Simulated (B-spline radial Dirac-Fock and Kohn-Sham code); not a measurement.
## X-ray scattering factor of At⁷⁶⁺

System: the At⁷⁶⁺ ion, [He] 2s2 2p5.

Calculated with a radial atomic solver, using Dirac-Fock orbitals of the configuration average with a finite nucleus. f₀ is the Fourier transform of the spherical electron density, S the Waller-Hartree incoherent function, and s = sin θ/λ. The electron scattering factor follows from the Mott-Bethe formula f_e = 0.023934 Å⁻¹·(Z − f₀)/s².

```
s (Å⁻¹)     f₀      S  f_e (Å)
      0  9.000  0.000        –
   0.05  8.999  0.001  727.599
    0.1  8.998  0.003  181.904
   0.15  8.995  0.006   80.849
    0.2  8.991  0.011   45.480
   0.25  8.986  0.017   29.109
    0.3  8.980  0.024   20.216
   0.35  8.973  0.033   14.854
    0.4  8.965  0.043   11.374
   0.45  8.956  0.054    8.988
    0.5  8.945  0.067    7.281
    0.6  8.922  0.096    5.058
    0.7  8.893  0.130    3.717
    0.8  8.861  0.169    2.847
    0.9  8.825  0.213    2.251
      1  8.784  0.262    1.824
    1.1  8.740  0.316    1.508
    1.2  8.692  0.374    1.268
    1.4  8.584  0.503    0.933
    1.6  8.463  0.648    0.716
    1.8  8.328  0.808    0.566
      2  8.180  0.981    0.460
    2.5  7.766  1.459    0.296
      3  7.299  1.984    0.207
    3.5  6.799  2.531    0.153
      4  6.284  3.077    0.118
      5  5.267  4.107    0.076
      6  4.344  4.987    0.054
```

f₀ starts at the number of electrons, 9, and has fallen to half at s ≈ 5.83 Å⁻¹. The sum of ⟨r²⟩ over the electrons is 0.02975 bohr². For an ion f_e diverges as s goes to zero, because of the net charge.
